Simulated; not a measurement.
All-electron atom: the berkelium ion Bk17+ in [Hg]. Calculated with a radial shooting solver on a logarithmic mesh with Libxc functionals: scalar-relativistic Kohn-Sham, LDA (Slater exchange, VWN5 correlation), spin-polarised, spherical densities, finite nucleus; Fermi nuclear charge, rms radius 5.82 fm (estimated from 0.836 A^(1/3) + 0.57 fm).

Local quantities along the radius. ELF = 1/(1 + alpha^2) is the electron localisation function; alpha = (tau - tau_W)/tau_unif compares the Pauli kinetic energy density with that of the uniform gas (summed over spins). tau is taken from the large components.

```
   r/bohr * ELF (the largest magnitude, 1, reaches the edge; | marks zero)
0.0005925 |                                                      *
0.0006843 |                                                      *
 0.000784 |                                                      *
0.0009054 |                                                      *
 0.001037 |                                                      *
 0.001198 |                                                      *
 0.001373 |                                                      *
 0.001572 |                                                      *
 0.001816 |                                                      *
 0.002081 |                                                      *
 0.002403 |                                                      *
 0.002753 |                                                      *
 0.003179 |                                                      *
 0.003642 |                                                      *
 0.004173 |                                                      *
 0.004819 |                                                     *
 0.005521 |                                                     *
 0.006377 |                                                    *
 0.007306 |                                                   *
 0.008437 |                                                *
 0.009666 |                                            *
  0.01107 |                                     *
  0.01279 |                            *
  0.01465 |                     *
  0.01692 |                  *
  0.01939 |                  *
  0.02239 |                      *
  0.02565 |                             *
  0.02939 |                                   *
  0.03394 |                                       *
  0.03889 |                                        *
  0.04491 |                                     *
  0.05145 |                               *
  0.05942 |                       *
  0.06808 |                  *
  0.07799 |                     *
  0.09007 |                            *
   0.1032 |                                   *
   0.1192 |                                      *
   0.1365 |                                  *
   0.1577 |                       *
   0.1807 |                *
    0.207 |                   *
    0.239 |                              *
   0.2739 |                                     *
   0.3163 |                                      *
   0.3624 |                                *
   0.4185 |                    *
   0.4794 |                *
   0.5493 |                       *
   0.6344 |                                  *
   0.7268 |                                     *
   0.8394 |                                  *
   0.9616 |                            *
    1.111 |                     *
    1.272 |                  *
    1.458 |               *
    1.684 |            *
    1.929 |       *
    2.228 |  *
    2.552 |*
    2.947 *
```

On this mesh the ELF has minima near r = 0.017, 0.068, 0.18, 0.48 bohr, which separate the shells, and maxima near 0.039 (0.74), 0.12 (0.70), 0.32 (0.70), 0.73 (0.68).

Self-consistent cycle (total energy in hartree, residual of the potential): 1: -31766.02375, 8e+01; 2: -31892.05367, 4e+01; 3: -31948.60164, 2e+00; 4: -31948.90291, 2e+00; 5: -31948.76153, 4e-02; 6: -31948.75908, 6e-03; 7: -31948.75929, 4e-03; 8: -31948.75931, 8e-04; 9: -31948.75932, 3e-04; 10: -31948.75932, 1e-04; 11: -31948.75933, 7e-06; 12: -31948.75933, 3e-07; 13: -31948.75933, 6e-08; 14: -31948.75933, 6e-10.

The run behind this took 21 s (wall time) on one thread (processor not recorded).
